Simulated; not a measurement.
Isolated molecules relaxed with PBE0-D4/def2-TZVP; ΔE leaves out vibrations. CCSD(T)/CBS adds triple-zeta CCSD(T) − MP2 to the extrapolated MP2 energy (def2 sets, frozen cores). Functionals use def2-TZVPP. HSE06 is defined as in plane-wave codes. Each species was taken in one conformer, which may not be the lowest. Close contacts that the SMILES don't draw, and that count in the energies: S···B 2.12 Å in `CB[SiH](C)S`.

`CBC[SiH2]S` → `CB[SiH](C)S`  (isomerisation)

`CBC[SiH2]S`:

```xyz
14

C    -1.143    1.403    0.900
B    -0.006    1.094   -0.121
C    -0.094   -0.054   -1.162
Si    0.359   -1.637   -0.261
S     1.943   -1.347    1.157
H    -0.746    1.459    1.919
H    -1.989    0.711    0.886
H    -1.527    2.411    0.692
H     0.987    1.769   -0.088
H    -1.113   -0.239   -1.524
H     0.586    0.047   -2.012
H     0.712   -2.699   -1.240
H    -0.766   -2.105    0.586
H     2.799   -0.816    0.267
```

`CB[SiH](C)S`:

Cartesian coordinates in Å:
```
C -0.424 0.195 1.991
B -1.045 -0.501 0.711
Si -0.518 -0.113 -1.135
C 0.940 0.917 -1.692
S 0.225 -1.986 -0.122
H -1.075 1.023 2.293
H 0.573 0.620 1.834
H -0.365 -0.487 2.843
H -2.093 -1.085 0.777
H -1.302 -0.591 -2.305
H 1.583 1.170 -0.847
H 1.534 0.406 -2.452
H 0.574 1.853 -2.124
H 1.393 -1.421 0.229
```

```csv
level,ΔE (kJ/mol)
ωB97X-V,46.6
PBE-QIDH,37.9
HSE06,29.5
LC-ωPBE,40.0
SCS-MP2/def2-TZVPP,48.6
CCSD(T)/def2-TZVPP,42.8
SCS-MP2/def2-QZVPP,49.6
CCSD/CBS(def2),51.9
```

(1) What does CCSD(T)/CBS give? (Estimate.)

Largest T1 diagnostic among the species: 0.011.

Results:

(1) The calculation gave: +43.3 kJ/mol. The listed levels differ from it by 3.3, -5.4, -13.8, -3.3, 5.3, -0.5, 6.3, 8.6 kJ/mol.

From BLYP to BHLYP (50 % exact exchange), in def2-TZVPP and without D4, ΔE moves by +22.0 kJ/mol. Leaving LDA and LC-ωPBE aside and taking each functional with its dispersion term where it has one, the values, not all of them listed here, spread over 42.3 kJ/mol, from PBE-D4 to BHLYP-D4. LDA lies −9.2 kJ/mol from PBE without D4.

CCSD(T)/CBS has its own doubt, a few kJ/mol and more with outer-core shells, so smaller differences from it don't rank the levels.

Wall times of runs on species here (14 atoms): PBE-D4/def2-TZVPP single point (2 runs), 3.9 to 4 s each; PBE0-D4/def2-TZVPP single point (2 runs), 4.9 to 5.5 s each; BHLYP-D4/def2-TZVPP single point (2 runs), 5.5 s each; MP2/def2-QZVPP single point (2 runs), 37 to 43 s each; PBE0-D4/def2-TZVP relaxation (2 runs), 43 to 69 s each; CCSD(T)/def2-TZVPP single point (2 runs), 16 to 17 min each. They ran on 4 threads of Arm Neoverse V2. The hosts were shared with other jobs. The program was a development build.
